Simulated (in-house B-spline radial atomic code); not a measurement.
Configurations of neutral nobelium, with energies counted from [Rn] 5f14 7s2. All numbers are computed (Dirac-Hartree-Fock, average of configuration; Fermi nucleus of rms radius 5.89892 fm) with an all-electron radial atomic-structure program (B-spline basis), not measured. Energies include first-order Breit, QED and recoil terms.

Occupations are held fixed; configurations that lie above the ionisation limit could autoionise.

```tsv
configuration	E - E(ref) (eV)	highest orbital	its <r> (bohr)
[Rn] (5f5/2)6 (5f7/2)7 (6d5/2)1 7s2	4.3471	6d5/2	3.274
[Rn] 5f14 7s1 (8d3/2)1	4.79	8d3/2	26.96
[Rn] (5f5/2)6 (5f7/2)7 7s2 (10p1/2)1	7.4099	10p1/2	37.07
[Xe] 4f14 5d10 5f14 6s2 (6p1/2)2 (6p3/2)3 7s2 (8f5/2)1	26.101	8f5/2	47.77
[Xe] 4f14 (5d3/2)4 (5d5/2)5 5f14 6s2 6p6 7s2 8s1	152.59	8s1/2	9.755
```

(1) Order these further configurations by energy, lowest first.
A. [Rn] 5f14 7s1 (7g9/2)1
B. [Rn] 5f14 7s1 (8f7/2)1
C. [Rn] (5f5/2)6 (5f7/2)7 7s2 8s1
D. [Xe] 4f14 (5d3/2)3 (5d5/2)6 5f14 6s2 6p6 7s2 (9p1/2)1
E. [Xe] 4f14 5d10 5f14 6s2 (6p1/2)2 (6p3/2)3 7s2 (7g7/2)1

Results:

(1) B (5.0888 eV), A (5.1898 eV), C (5.7756 eV), E (26.203 eV), D (170.17 eV).

Timing: 11 timed runs behind this needed 2.4 to 10 s of wall time each (median 6.7 s), on one thread (processor not recorded).
